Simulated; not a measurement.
Reaction (cleavage of the Ge–Si bond): `CB1O[SiH]1[GeH3]` + `N[SiH](F)Cl` → `F[SiH](Cl)[NH][GeH3]` + `CB1O[SiH2]1`

Isolated molecules relaxed with PBE0-D4/def2-TZVP; ΔE leaves out vibrations. CBS: MP2 limit from def2 TZ/QZ plus the TZ coupled-cluster correction, frozen cores. DFT in def2-TZVPP. B3LYP here is the variant with VWN-RPA as its local correlation; programs differ in this. For Ge outer-core shells are correlated without core-valence functions, which leaves a few kJ/mol of doubt a bond. Scalar relativity is left out up to krypton. One conformer a species, not always the lowest.

**Question.** Is it downhill or uphill in electronic energy at CCSD(T)/CBS, and by how much? (Estimate.)

**Answer.** The program gave: Uphill: ΔE = +9.6 kJ/mol.

**Question.** What do these levels give: B3LYP-D4, B3LYP, SCS-MP2/def2-TZVPP, CCSD(T)/def2-TZVPP, HF/def2-QZVPP, CCSD/CBS(def2)? (An estimate is asked.)

**Answer.** The calculation gave: B3LYP-D4 12.8, B3LYP 14.5, SCS-MP2/def2-TZVPP -1.9, CCSD(T)/def2-TZVPP 5.7, HF/def2-QZVPP -7.3, CCSD/CBS(def2) 8.2 kJ/mol.

Largest T1 diagnostic among the species: 0.015.

From PBE to PBE0 (25 % exact exchange), in def2-TZVPP and without D4, ΔE moves by −4.9 kJ/mol. In def2-TZVPP, CCSD(T) changes the Hartree–Fock value by +11.9 kJ/mol (the triples alone add +1.5 kJ/mol) and MP2 changes it by +8.7 kJ/mol.

Wall times of runs on species here (7 to 12 atoms): PBE0-D4/def2-TZVPP single point (4 runs), 2.3 to 13 s each; MP2/def2-QZVPP single point (4 runs), 16 to 44 s each; PBE0-D4/def2-TZVP relaxation (4 runs), 32 to 86 s each; CCSD(T)/def2-TZVPP single point (4 runs), 49 s to 6.2 min each. They ran on 2 to 4 threads of Arm Neoverse V1 or Arm Neoverse V2 (where recorded). Some hosts were shared with other jobs. The program was a development build.
